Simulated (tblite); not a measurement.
Level: GFN2-xTB in tblite, geometry and Hessian alike; calculated harmonic values, unscaled, isolated species. Errors from tens to a few hundred cm⁻¹ against measured bands are possible. Modes of hydrogen on boron and silicon can be 10 to 20 % off. One conformer each. Thermal functions are those of the rigid rotor and harmonic oscillator, without mixing of conformers.

Problem. Order these by their ideal-gas entropy at 298.15 K and 1 bar, highest first (J/(mol K)).
A. `CC(C)(CN)[SiH2]O`
B. `[SiH3]O[Si@@H]1OC[SiH2]O1`
C. `C=C=CC(C)(C)F`
D. `F[C@H]1CC=CCC1`
E. `COC[C@H]1BCCC1`

Solution. B (431.5), A (407.4), E (390.0), C (378.1), D (331.5).

```csv
SMILES,atoms,mass (u),symmetry number,modes under 300 cm⁻¹,ZPE (kJ/mol),S translation (J/(mol K)),S rotation,S vibration,S,Cp
[SiH3]O[Si@@H]1OC[SiH2]O1,15,151.98,1,7,236.2,171.5,122.5,137.5,431.5,164.6
CC(C)(CN)[SiH2]O,20,119.08,1,10,438.6,168.5,118.5,120.4,407.4,170.3
COC[C@H]1BCCC1,21,112.11,1,6,474.2,167.7,119.1,103.2,390.0,149.0
C=C=CC(C)(C)F,16,100.07,1,6,339.5,166.3,115.9,95.9,378.1,137.7
F[C@H]1CC=CCC1,16,100.07,1,2,355.2,166.3,113.2,52.0,331.5,110.4
```

Entropies and Cp are for 298.15 K and 1 bar.

Timing: 5 timed runs behind this (GFN2-xTB harmonic vibrations; inputs of 15 to 21 atoms) took 0.63 to 1.2 s of wall time each (median 1 s), on one thread of Arm Neoverse N1. The hosts were shared with other jobs.
